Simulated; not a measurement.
An input meant for C8H12Cl2FeN4 (charge 0, septet).

```yaml
crystal:
  periodic: [false, false, false]
  atoms:
    - {symbol: C, position_ang: [0.690827, -0.175355, -1.595075]}
    - {symbol: C, position_ang: [0.091168, -0.179397, -2.912991]}
    - {symbol: C, position_ang: [-1.967874, 1.236027, -0.235572]}
    - {symbol: C, position_ang: [-2.489610, -0.024486, 0.264031]}
    - {symbol: C, position_ang: [1.163941, 2.861247, 1.323349]}
    - {symbol: C, position_ang: [0.596440, 4.166632, 1.053193]}
    - {symbol: C, position_ang: [-0.224930, -3.213650, -0.394333]}
    - {symbol: C, position_ang: [0.699380, -3.679089, 0.626021]}
    - {symbol: Cl, position_ang: [-0.085257, -0.920264, 2.694159]}
    - {symbol: Cl, position_ang: [3.558933, -1.329305, 1.509157]}
    - {symbol: Fe, position_ang: [1.643377, -0.243991, 1.437892]}
    - {symbol: N, position_ang: [1.121677, -0.209770, -0.507994]}
    - {symbol: N, position_ang: [-1.519113, 2.246611, -0.625776]}
    - {symbol: N, position_ang: [1.565348, 1.772081, 1.477700]}
    - {symbol: N, position_ang: [-0.969802, -2.814486, -1.206882]}
    - {symbol: H, position_ang: [0.873348, -0.182466, -3.698219]}
    - {symbol: H, position_ang: [-0.542900, 0.723218, -3.031793]}
    - {symbol: H, position_ang: [-0.532538, -1.094285, -3.004655]}
    - {symbol: H, position_ang: [-1.925807, -0.311258, 1.180603]}
    - {symbol: H, position_ang: [-2.341405, -0.834048, -0.480459]}
    - {symbol: H, position_ang: [-3.567899, 0.066673, 0.498438]}
    - {symbol: H, position_ang: [1.359144, 4.832553, 0.603879]}
    - {symbol: H, position_ang: [0.216311, 4.633427, 1.984159]}
    - {symbol: H, position_ang: [-0.242071, 4.022832, 0.336091]}
    - {symbol: H, position_ang: [0.343476, -3.337084, 1.620163]}
    - {symbol: H, position_ang: [1.704155, -3.228768, 0.477981]}
    - {symbol: H, position_ang: [0.781681, -4.783619, 0.606942]}
basis:
  gaussian: {orbitals: def2-mTZVP}
magnetization: {spin_polarized: true, initial_magnetization: 6}
hamiltonian: {xc: {name: HF}}
correlation: {method: mp2, frozen_orbitals: {C: 9}}
accuracy: high
scf: {omitted_lower_state_checks: [starts]}
```

```sh
$ dft run in.yaml --threads 2 --pin off --events-out ev --progress --plain --max-ram 22528MiB --backend cuda --devices 0, --max-vram 18GiB
```

Shortened log:

```
Functional definition: HF
Error: "frozen_orbitals" has no count for Cl
```

Q: Something in this input is off. What?

A: Frozen orbitals are typed for one element alone, and the program wants a count for each (the count typed has to fit that element's core, too). The input was rejected before any iteration.

Cost: the calculation behind this (27 atoms in its input) lasted 1 s of wall time on one NVIDIA H100 GPU, with 2 threads of AMD EPYC 7R13. The host and GPU were shared, and the program was a development build.
